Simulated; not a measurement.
Reactions of C₂H₇InO₂ (`C[CH2][In]([OH])[OH]`).

Calculated with an electronic-structure code (gas phase, PBE0-D4/def2-TZVP geometries, no zero-point term in ΔE). CBS: MP2 limit from def2 TZ/QZ plus the TZ coupled-cluster correction, frozen cores. This one scheme is used for every species. Functionals use def2-TZVPP. B3LYP here is the variant with VWN-RPA as its local correlation; programs differ in this. def2 core potentials past Kr. For In outer-core shells are correlated without core-valence functions, which leaves a few kJ/mol of doubt a bond. Each species was taken in one conformer, which may not be the lowest.

```json
{"reaction": "`C[CH2][In]([OH])[OH]` + H–F → `[OH][In]([OH])[F]` + `CC`", "CCSD(T)/CBS(def2) (kJ/mol)": "-62"}
{"reaction": "`C[CH2][In]([OH])[OH]` + `CCO` → `[OH][InH][OH]` + `CCOCC`", "CCSD(T)/CBS(def2) (kJ/mol)": "?"}
{"reaction": "`C[CH2][In]([OH])[OH]` + `BNB` → `BN(B)CC` + `[OH][InH][OH]`", "CCSD(T)/CBS(def2) (kJ/mol)": "43"}
{"reaction": "`C[CH2][In]([OH])[OH]` + `CC(=O)F` → `[OH][In]([OH])[F]` + `CCC(C)=O`", "CCSD(T)/CBS(def2) (kJ/mol)": "-51"}
{"reaction": "`C[CH2][In]([OH])[OH]` + `O[SiH](Cl)Cl` → `CO[SiH](Cl)Cl` + `[CH3][In]([OH])[OH]`", "CCSD(T)/CBS(def2) (kJ/mol)": "37"}
{"reaction": "`C[CH2][In]([OH])[OH]` + H₂S → `[OH][In]([OH])[SH]` + `CC`", "CCSD(T)/CBS(def2) (kJ/mol)": "?"}
{"reaction": "`C[CH2][In]([OH])[OH]` + `CCO[SiH3]` → `CCCO[SiH3]` + `[CH3][In]([OH])[OH]`", "CCSD(T)/CBS(def2) (kJ/mol)": "-15"}
{"reaction": "`C[CH2][In]([OH])[OH]` + H₂S → `CCS` + `[OH][InH][OH]`", "CCSD(T)/CBS(def2) (kJ/mol)": "28"}
```

Q: Fill in the missing values. (Best estimate.)

A: The calculation gave: `C[CH2][In]([OH])[OH]` + `CCO` → `[OH][InH][OH]` + `CCOCC`: +49.5 kJ/mol; `C[CH2][In]([OH])[OH]` + H₂S → `[OH][In]([OH])[SH]` + `CC`: -105.3 kJ/mol.

Largest T1 diagnostic: 0.017, for `[OH][In]([OH])[F]`.

Wall-clock times of runs on species here (2 to 15 atoms): PBE0-D4/def2-TZVPP single point (19 runs), 0.15 to 8.5 s each; PBE0-D4/def2-TZVP vibrational analysis (17 runs), 1.2 s to 3.6 min each. They ran on 2 to 4 threads of various AMD EPYC, Arm Neoverse and Intel Xeon processors (where recorded). Some hosts were shared, so the times are rough. The program was a development build.
